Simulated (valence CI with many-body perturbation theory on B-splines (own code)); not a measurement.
**Hs93+: E2, M1 decay**

Method: relativistic CI+MBPT: five valence electrons over a frozen Dirac-Fock core [Ne], radial functions for each j: 11 s, 11 p, 10 d, 8 f, 5 g, 2 h, with the one-electron correlation potential Σ1, the two-electron term Σ2, the three-electron term Σ3, Breit, model QED; selected CI, second order for the rest, scaled by the run's own slope (own B-spline code, finite nucleus).

No measured spectrum was set against this ion. As an estimate, large intervals hold to a few tenths of a per cent, small ones and those within an open d or f shell to about a per cent. Among the levels kept, up to 3800 cm⁻¹ of a level comes from second order outside the variational space, and about a tenth of that is noise between levels of different J, which matters for small intervals.

Lines 1 to 50 of 60 in falling wavelength, among levels below 50676 × 10³ cm⁻¹, chosen from the decays that carry over 1 % of a level's rate. Wavelengths and rates use the calculated energies. Electric multipoles are in the length gauge, E1 and E2 with the static RPA response of the core. Weak lines are less certain than strong ones. Lines between different terms over intervals too small for the method are left out, as are lines whose strength nearly cancels.

Levels are named by their leading jj configuration (3d3/2^4 stands for four electrons in 3d with j = 3/2), which in mixed levels can hold well under half, so a name can repeat and another be missing. Letters in brackets count levels of one name in rising energy.

```csv
λ vac (nm),Upper,Lower,Type,A (s⁻¹),Branch %
2.677,(3s^2 3p1/2 3p3/2 3d5/2) J=9/2,(3s^2 3p1/2 3p3/2 3d3/2) J=7/2,M1,5.53e+08,6.5
0.5227,(3s^2 3p3/2^2 3d5/2) J=7/2,(3s^2 3p1/2 3p3/2 3d5/2) J=7/2 [b],M1,9.92e+09,3.2
0.5226,(3s^2 3p1/2 3p3/2 3d5/2) J=7/2 [a],(3s^2 3p1/2^2 3d5/2) J=5/2,M1,6.57e+10,88.0
0.5226,(3s^2 3p1/2 3p3/2 3d5/2) J=7/2 [a],(3s^2 3p1/2^2 3d5/2) J=5/2,E2,1.04e+09,1.4
0.5224,(3s^2 3p3/2^2 3d5/2) J=9/2,(3s^2 3p1/2 3p3/2 3d5/2) J=7/2 [b],M1,3.24e+10,11.2
0.5208,(3s^2 3p3/2^2 3d5/2) J=9/2,(3s^2 3p1/2 3p3/2 3d5/2) J=5/2 [b],E2,3.70e+09,1.3
0.5186,(3s^2 3p1/2 3p3/2 3d5/2) J=9/2,(3s^2 3p1/2^2 3d5/2) J=5/2,E2,7.90e+09,93.2
0.5178,(3s^2 3p1/2 3p3/2 3d3/2) J=5/2 [a],(3s^2 3p1/2^2 3d3/2) J=3/2,M1,3.71e+10,32.8
0.5178,(3s^2 3p1/2 3p3/2 3d3/2) J=5/2 [a],(3s^2 3p1/2^2 3d3/2) J=3/2,E2,3.80e+09,3.4
0.5176,(3s^2 3p1/2 3p3/2 3d5/2) J=3/2 [a],(3s^2 3p1/2^2 3d5/2) J=5/2,M1,3.91e+10,1.9
0.5164,(3s^2 3p1/2 3p3/2 3d5/2) J=5/2 [a],(3s^2 3p1/2^2 3d5/2) J=5/2,M1,4.17e+10,2.3
0.5161,(3s^2 3p3/2^2 3d5/2) J=7/2,(3s^2 3p1/2 3p3/2 3d5/2) J=5/2 [a],M1,5.43e+10,17.5
0.5159,(3s^2 3p1/2 3p3/2^2) J=3/2,(3s^2 3p1/2^2 3p3/2) J=3/2,M1,1.13e+11,96.3
0.5159,(3s^2 3p1/2 3p3/2^2) J=3/2,(3s^2 3p1/2^2 3p3/2) J=3/2,E2,4.23e+09,3.6
0.5156,(3s^2 3p3/2^2 3d5/2) J=5/2 [a],(3s^2 3p1/2 3p3/2 3d5/2) J=1/2,E2,3.91e+09,1.4
0.5149,(3s^2 3p3/2^2 3d5/2) J=5/2 [a],(3s^2 3p1/2 3p3/2 3d5/2) J=3/2 [b],M1,4.07e+10,15.0
0.5149,(3s^2 3p3/2^2 3d5/2) J=5/2 [a],(3s^2 3p1/2 3p3/2 3d5/2) J=3/2 [b],E2,3.97e+09,1.5
0.5149,(3s^2 3p3/2^2 3d5/2) J=7/2,(3s^2 3p1/2 3p3/2 3d5/2) J=3/2 [a],E2,5.54e+09,1.8
0.5145,(3s^2 3p3/2^3) J=3/2,(3s^2 3p1/2 3p3/2^2) J=1/2,M1,2.81e+10,5.5
0.5145,(3s^2 3p3/2^3) J=3/2,(3s^2 3p1/2 3p3/2^2) J=1/2,E2,5.27e+09,1.0
0.5141,(3s^2 3p1/2 3p3/2 3d3/2) J=7/2,(3s^2 3p1/2^2 3d3/2) J=3/2,E2,8.88e+09,54.8
0.5139,(3s^2 3p3/2^2 3d5/2) J=7/2,(3s^2 3p1/2 3p3/2 3d5/2) J=9/2,M1,1.32e+10,4.2
0.5139,(3s^2 3p3/2^2 3d5/2) J=7/2,(3s^2 3p1/2 3p3/2 3d5/2) J=9/2,E2,7.04e+09,2.3
0.5136,(3s^2 3p3/2^2 3d5/2) J=9/2,(3s^2 3p1/2 3p3/2 3d5/2) J=9/2,M1,4.64e+10,16.1
0.5136,(3s^2 3p3/2^2 3d5/2) J=9/2,(3s^2 3p1/2 3p3/2 3d5/2) J=9/2,E2,7.87e+09,2.7
0.5125,(3s^2 3p1/2 3p3/2^2) J=5/2,(3s^2 3p1/2^2 3p3/2) J=3/2,M1,1.88e+10,24.4
0.5125,(3s^2 3p1/2 3p3/2^2) J=5/2,(3s^2 3p1/2^2 3p3/2) J=3/2,E2,1.50e+10,19.4
0.5117,(3s^2 3p3/2^2 3d5/2) J=1/2,(3s^2 3p1/2 3p3/2 3d5/2) J=5/2 [a],E2,1.74e+10,1.0
0.5105,(3s^2 3p3/2^2 3d5/2) J=1/2,(3s^2 3p1/2 3p3/2 3d5/2) J=3/2 [a],M1,1.02e+11,6.1
0.5101,(3s^2 3p3/2^2 3d5/2) J=7/2,(3s^2 3p1/2 3p3/2 3d5/2) J=7/2 [a],M1,3.60e+10,11.6
0.5097,(3s^2 3p3/2^2 3d5/2) J=9/2,(3s^2 3p1/2 3p3/2 3d5/2) J=7/2 [a],M1,3.52e+10,12.2
0.5097,(3s^2 3p3/2^2 3d5/2) J=9/2,(3s^2 3p1/2 3p3/2 3d5/2) J=7/2 [a],E2,6.56e+09,2.3
0.5089,(3s^2 3p3/2^3) J=3/2,(3s^2 3p1/2 3p3/2^2) J=5/2,M1,2.90e+10,5.7
0.5089,(3s^2 3p3/2^3) J=3/2,(3s^2 3p1/2 3p3/2^2) J=5/2,E2,2.32e+10,4.6
0.5070,(3s^2 3p1/2 3p3/2^2) J=1/2,(3s^2 3p1/2^2 3p3/2) J=3/2,M1,5.82e+10,78.9
0.5070,(3s^2 3p1/2 3p3/2^2) J=1/2,(3s^2 3p1/2^2 3p3/2) J=3/2,E2,1.12e+10,15.2
0.5068,(3s^2 3p1/2 3p3/2 3d5/2) J=3/2 [b],(3s^2 3p1/2^2 3d5/2) J=5/2,M1,3.65e+10,1.2
0.5057,(3s^2 3p3/2^3) J=3/2,(3s^2 3p1/2 3p3/2^2) J=3/2,M1,1.16e+11,22.9
0.5054,(3s^2 3p3/2^2 3d5/2) J=5/2 [a],(3s^2 3p1/2 3p3/2 3d5/2) J=5/2 [a],M1,7.47e+09,2.8
0.5042,(3s^2 3p3/2^2 3d5/2) J=5/2 [a],(3s^2 3p1/2 3p3/2 3d5/2) J=3/2 [a],M1,9.04e+09,3.3
0.5033,(3s^2 3p3/2^2 3d5/2) J=5/2 [a],(3s^2 3p1/2 3p3/2 3d5/2) J=9/2,E2,1.06e+10,3.9
0.4996,(3s^2 3p3/2^2 3d5/2) J=5/2 [a],(3s^2 3p1/2 3p3/2 3d5/2) J=7/2 [a],M1,6.05e+10,22.3
0.3996,(3s 3p1/2^2 3p3/2 3d3/2) J=5/2 [a],(3s^2 3p1/2^2 3p3/2) J=3/2,E2,1.42e+10,2.9
0.3981,(3s 3p1/2^2 3d3/2^2) J=3/2,(3s^2 3p1/2^2 3d3/2) J=3/2,E2,1.25e+10,5.9
0.3972,(3s 3p1/2^2 3p3/2 3d3/2) J=7/2,(3s^2 3p1/2^2 3p3/2) J=3/2,E2,2.31e+10,7.3
0.3959,(3s 3p1/2^2 3d3/2^2) J=5/2,(3s^2 3p1/2^2 3d3/2) J=3/2,E2,4.70e+10,14.2
0.3955,(3s 3p1/2^2 3d3/2 3d5/2) J=9/2,(3s^2 3p1/2^2 3d5/2) J=5/2,E2,2.74e+10,1.0
0.3947,(3s 3p1/2^2 3d3/2 3d5/2) J=5/2 [b],(3s^2 3p1/2^2 3d5/2) J=5/2,E2,2.82e+10,1.0
0.3913,(3s 3p1/2^2 3d3/2^2) J=1/2,(3s^2 3p1/2^2 3d3/2) J=3/2,E2,3.49e+10,13.7
0.3442,(3s 3p1/2^2 3p3/2 3d5/2) J=7/2 [a],(3s^2 3p1/2^2 3p3/2) J=3/2,E2,4.57e+10,1.1
```

The run behind this took 2.5 min on one thread of Arm Neoverse V1. The host was shared with other jobs.
